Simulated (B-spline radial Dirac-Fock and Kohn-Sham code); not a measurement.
Po: non-radiative channels of the K vacancy

System: the Po atom, [Xe] 4f14 5d10 6s2 6p4.

The run's input, task.json:

```json
{"items": [{
  "Z": 84,
  "q": 0,
  "cfg": [[1, 0, 2], [2, 0, 2], [2, 1, 6], [3, 0, 2], [3, 1, 6], [3, 2, 10], [4, 0, 2], [4, 1, 6], [4, 2, 10], [4, 3, 14], [5, 0, 2], [5, 1, 6], [5, 2, 10], [6, 0, 2], [6, 1, 4]],
  "A": 209,
  "rrms": 5.5628,
  "do": ["binding", "quiet", "decay"],
  "holes": ["K", "L1", "L2", "L3", "M1", "M2", "M3", "M4", "M5", "N1", "N2", "N3", "N4", "N5", "N6", "N7"]
}]}
```

Command: `python xray_run.py task.json out`

Model: independent-particle rates on relativistic LDA orbitals of the hole state (multipoles up to L = 3, Coulomb Auger matrix elements, transition energies from Dirac-Fock). Program: an atomic code on a B-spline grid. Kinetic energies are configuration averages from the vacuum level; the two-hole energies are estimated from single-hole states. The rates lack the Breit term, which in heavy atoms raises K-L1L1 and K-L1L2.

```
transition  kinetic energy (eV)  width (meV)  share (%)
    K-L1L1              58954.5          160        8.9
    K-L1L2              59657.3          239       13.3
    K-L2L2              60268.7         20.0        1.1
    K-L1L3              62110.9          168        9.3
    K-L2L3              62750.9          379       21.1
    K-L3L3              65200.2          137        7.6
    K-L1M1              71893.7         64.4        3.6
    K-L1M2              72190.6         54.6        3.0
    K-L2M1              72580.1         39.0        2.2
    K-L1M3              72753.9         39.7        2.2
    K-L2M3              73444.0         75.6        4.2
    K-L3M1              75011.9         26.6        1.5
    K-L1N1              75115.0         16.4        0.9
    K-L1N2              75249.2         13.8        0.8
    K-L3M2              75312.7         67.2        3.7
    K-L1N3              75391.1         9.95        0.6
    K-L2N1              75809.2         9.44        0.5
    K-L3M3              75879.7         55.1        3.1
    K-L2N3              76086.1         18.2        1.0
    K-L3M4              76365.0         13.0        0.7
    K-L3N2              78373.0         16.1        0.9
    K-L3N3              78515.7         13.3        0.7
    K-M1M2              85010.4         9.03        0.5
    K-M2M3              85866.5         13.6        0.8
```

The listed channels hold 92 % of the non-radiative rate. Summed by principal shells, of 1.80 eV in all: KLL 61.3 %, KLM 26.2 %, KLN 6.5 %, KMM 2.7 %, KLO 1.3 %, KMN 1.3 %.

Values without a named source are computed, but for edge energies of neutral atoms, which are taken from tables.
